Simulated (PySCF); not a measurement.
A species of formula C4H11F3OSi2 has this rotational fingerprint, computed with PBE0/pcSseg-1 in PySCF (dipole) on a GFN2-xTB geometry, gas phase:

```
Rotational constants : A = 1504, B = 623.5, C = 542.1 MHz
Dipole components    : |μa| = 2.49 D, |μb| = 1.80 D, |μc| = 0.97 D
Inertial defect      : -214.20 u·Å²
κ                    : -0.83
```

Question: Which candidate fits, each taken in the one conformer that was computed?
A. `[F:1][C:2]([F:3])([F:4])[CH2:5][CH2:6][O:7][SiH2:8][CH2:9][SiH3:10]` with C2–C5–C6–O7 180°, C5–C6–O7–Si8 180°, C6–O7–Si8–C9 180°, O7–Si8–C9–Si10 180°
B. `[CH3:1][O:2][Si@@H:3]([C@H:4]([CH3:5])[SiH3:6])[C:7]([F:8])([F:9])[F:10]` with C1–O2–Si3–C4 61°, O2–Si3–C4–C5 -179°
C. `[CH3:1][Si:2]([CH3:3])([CH3:4])[O:5][SiH2:6][C:7]([F:8])([F:9])[F:10]` with Si2–O5–Si6–C7 3°
D. `[OH:1][CH2:2][CH2:3][C@H:4]([SiH3:5])[SiH2:6][C:7]([F:8])([F:9])[F:10]` with H–O1–C2–C3 82°, O1–C2–C3–C4 53°, C2–C3–C4–Si5 71°, C3–C4–Si6–C7 -54°

Answer: D. It is OCC[C@H]([SiH3])[SiH2]C(F)(F)F, an asymmetric top, point group C1. The candidates at the same level (rigid rotor, commonest isotopes):

```csv
SMILES,A (MHz),B (MHz),C (MHz),μa (D),μb (D),μc (D),Δ (u·Å²),point group,rotor
FC(F)(F)CCO[SiH2]C[SiH3],3684,246.2,242.8,1.64,0.49,0.00,-108.48,Cs,near-prolate asymmetric top
CO[Si@@H]([C@H](C)[SiH3])C(F)(F)F,1004,811.4,618.6,3.09,2.08,1.70,-309.28,C1,asymmetric top
OCC[C@H]([SiH3])[SiH2]C(F)(F)F,1504,623.5,542.1,2.49,1.80,0.97,-214.20,C1,asymmetric top
C[Si](C)(C)O[SiH2]C(F)(F)F,1619,547.0,519.8,2.35,1.06,0.00,-263.87,Cs,near-prolate asymmetric top
```

`FC(F)(F)CCO[SiH2]C[SiH3]` has A 145 % too high; `CO[Si@@H]([C@H](C)[SiH3])C(F)(F)F` has A 33 % too low; `C[Si](C)(C)O[SiH2]C(F)(F)F` has B 12 % too low. No structure here is proved a minimum.

Run times: 4 timed runs behind this (PBE0/pcSseg-1 NMR shielding; inputs of 21 atoms) took 58 s to 4.3 min of wall time each, on one thread of various AMD EPYC, Arm Neoverse and Intel Xeon processors. The hosts were shared with other jobs.
